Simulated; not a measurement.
Kr17+, 19 electrons, occupied as [Ar] 3d1. All-electron calculation, scalar-relativistic Kohn-Sham, SOGGA, spin-unpolarised, spherical densities, finite nucleus; Fermi nuclear charge, rms radius 4.1884 fm. Program: a radial shooting solver on a logarithmic mesh with Libxc functionals.

Normalised radial functions P(r) = r R(r), r in bohr:

r              3s       3p
0.00303    0.1839   0.0065
0.00424    0.2429   0.0120
0.005934   0.3145   0.0222
0.008303   0.3959   0.0405
0.01153    0.4758   0.0722
0.01613    0.5388   0.1277
0.02257    0.5484   0.2192
0.03158    0.4553   0.3594
0.0442     0.2095   0.5518
0.06135   -0.1879   0.7632
0.08585   -0.6603   0.9164
0.1201    -0.9411   0.8424
0.1681    -0.6873   0.3680
0.2334     0.1832  -0.4711
0.3266     1.2478  -1.3334
0.457      1.6509  -1.6004
0.6395     1.1309  -1.1032
0.8877     0.4118  -0.4280
1.242      0.0647  -0.0757

3s: eigenvalue -785.06 eV, 2 radial nodes at r = 0.0533, 0.220 bohr, <r> = 0.478 bohr, 90 % of the charge inside 0.698 bohr. 3p: eigenvalue -716.29 eV, 1 radial node at r = 0.197 bohr, <r> = 0.472 bohr, 90 % of the charge inside 0.702 bohr.

The run behind this took 0.07 s (wall time) on one thread (processor not recorded).
